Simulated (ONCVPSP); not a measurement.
Pa (Z = 91): excitation energies, all-electron against ONCV

```json
{
  "Element": "Pa",
  "Generator": "ONCVPSP 4.0.1",
  "Type": "optimised norm-conserving Vanderbilt (ONCV)",
  "Functional": "PBE",
  "Relativity": "scalar-relativistic",
  "Frozen core": "[Xe] 4f14 5d10",
  "Valence charge": "13",
  "Reference configuration": "5f2 6s2 6p6 6d1 7s1 (charge +1)",
  "Partial waves": "6s+7s: rc 2.85 bohr, ncon 5, nbas 8, qcut 5.6 1/bohr, 2 projectors; 6p: rc 2.65 bohr, ncon 4, nbas 8, qcut 5.8 1/bohr, 2 projectors, debl 2.2 Ha; 6d: rc 4.00 bohr, ncon 4, nbas 8, qcut 4 1/bohr, 3 projectors, debl 2.7 Ha; 5f: rc 1.40 bohr, ncon 4, nbas 7, qcut 9.3 1/bohr, local",
  "Local potential": "the f channel",
  "Core correction": "polynomial model core, fcfact 0.5"
}
```

Energies are relative to the spin-unpolarised reference configuration 5f2 6s2 6p6 6d1 7s1; without spin polarisation the order of configurations can differ from experiment.

```
  valence configuration  charge  ΔE all-electron (eV)  error AE − PS (meV)
    5f2 6s2 6p6 6d1 7s2       0                -6.589                 +3.2
    5f2 6s2 6p6 6d1 7s0      +2                11.825                 -6.5
    5f2 6s2 6p6 6d0 7s0      +3                29.712                 -7.9
5f2 6s2 6p6 6d1 7s0 7p1      +1                 3.871                 -3.2
```

Levels in the configuration 5f2 6s2 6p6 6d1 7s0:

```
level  all-electron (eV)  pseudo (eV)
   5f            -15.075      -15.086
   6s            -58.536      -58.546
   6p            -35.196      -35.197
   6d            -13.998      -13.995
```

Note: ghosts flagged at negative energy: s at -208.1 eV, p at -26.6 eV; GHOST(+) flagged for d at 157.9 eV. A true bound ghost makes a file unfit for plane-wave use.

The ONCVPSP run behind this needed 8.7 s (wall time) on one thread (processor not recorded).
